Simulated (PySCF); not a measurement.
Structure problem from calculated spectra and properties.

Formula: C9H12N2.

- Dipole: 1.47 D [PBE0/pcSseg-1]
- Rotational structure: rotational constants A, B, C: 2.264, 0.638, 0.566 GHz [GFN2-xTB]
- 13C NMR: chemical shifts (computed TMS as zero) by class: 155.7 (1 C), 128.9 (1 C), 118.7 (1 C), 96.0 (1 C), 78.4 (1 C), 38.9 (1 C), 33.3 (1 C), 28.7 (1 C), 14.4 (1 C) ppm [GIAO PBE0/pcSseg-1]
- 1H NMR: chemical shifts (computed TMS as zero) by class: 6.58 (1 H), 4.03 (3 H), 3.33 (1 H), 2.70 (2 H), 1.56 (2 H), 0.85 (3 H) ppm [GIAO PBE0/pcSseg-1]
- NMR, other nuclei: isotropic shieldings of nuclei other than C and H, by class: -89 (1 N), 38 (1 N) ppm [GIAO PBE0/pcSseg-1]

The electronic properties come from PySCF, for the isolated species, density fitting. Levels stand in brackets. One conformer (not necessarily the lowest) at the GFN2-xTB geometry, without solvent, vibrations or thermal averaging. Each NMR value is the plain mean over a class of atoms that symmetry, rotation or inversion makes alike.

Question: What is the compound? Reason from the data.

Answer: Numbering: `[CH:1]#[C:2][c:3]1[cH:4][c:5]([CH2:6][CH2:7][CH3:8])[n:9][n:10]1[CH3:11]`. Its formula, C9H12N2, gives 5 degrees of unsaturation: 1 ring and 4 π bonds in the structure found (Kekulé form). 9 carbons fall into 9 classes; from least to most shielded: substituted aromatic carbon [C5] (155.7 ppm), substituted aromatic carbon [C3] (128.9 ppm), aromatic CH carbon [C4] (118.7 ppm), terminal alkyne carbon [C1] (96.0 ppm), alkyne carbon [C2] (78.4 ppm), N-methyl carbon [C11] (38.9 ppm), benzylic-type carbon [C6] (33.3 ppm), chain CH2 carbon [C7] (28.7 ppm), methyl carbon [C8] (14.4 ppm). Hydrogen classes from least to most shielded: 1 H on an aromatic CH carbon, C4 (6.58 ppm), 3 H on an N-methyl carbon, C11 (4.03 ppm), 1 H on a terminal alkyne carbon, C1 (3.33 ppm), 2 H on a benzylic-type carbon, C6 (2.70 ppm), 2 H on a chain CH2 carbon, C7 (1.56 ppm), 3 H on a methyl carbon, C8 (0.85 ppm). The other shieldings belong to: -89 ppm, pyridine-type nitrogen [N9]; 38 ppm, pyrrole-type nitrogen [N10]. The optimised geometry has point group C1 and is an asymmetric top. Structure: `C#Cc1cc(CCC)nn1C`. Computed isomers that give other values at the same levels: `C=Cc1ccnnc1C(C)C` (13C chemical shifts (computed TMS as zero) by class: 169.0 (1 C), 154.3 (1 C), 143.5 (1 C), 138.4 (1 C), 129.6 (1 C), 127.0 (1 C), 35.6 (1 C), 24.6 (2 C) ppm); `CCCCn1cccc1C#N` (13C chemical shifts (computed TMS as zero) by class: 128.1 (1 C), 127.1 (1 C), 119.8 (1 C), 116.4 (1 C), 110.3 (1 C), 50.8 (1 C), 40.6 (1 C), 24.4 (1 C), 16.6 (1 C) ppm); `C#Cc1ccnn1[C@H](C)CC` (13C chemical shifts (computed TMS as zero) by class: 142.9 (1 C), 128.4 (1 C), 118.3 (1 C), 95.9 (1 C), 78.2 (1 C), 59.0 (1 C), 34.7 (1 C), 25.0 (1 C), 13.4 (1 C) ppm). The assignments are read from this structure; whether some other isomer fits the data as well wasn't checked.

Shape of the structure used: `[CH:1]#[C:2][c:3]1[cH:4][c:5]([CH2:6][CH2:7][CH3:8])[n:9][n:10]1[CH3:11]`: C4–C5–C6–C7 -75°, C5–C6–C7–C8 -67°.

Run times: 4 timed runs behind this (PBE0/pcSseg-1 NMR shielding; inputs of 23 atoms) needed 54 s to 3.4 min of wall time each, on one thread (processor not recorded).
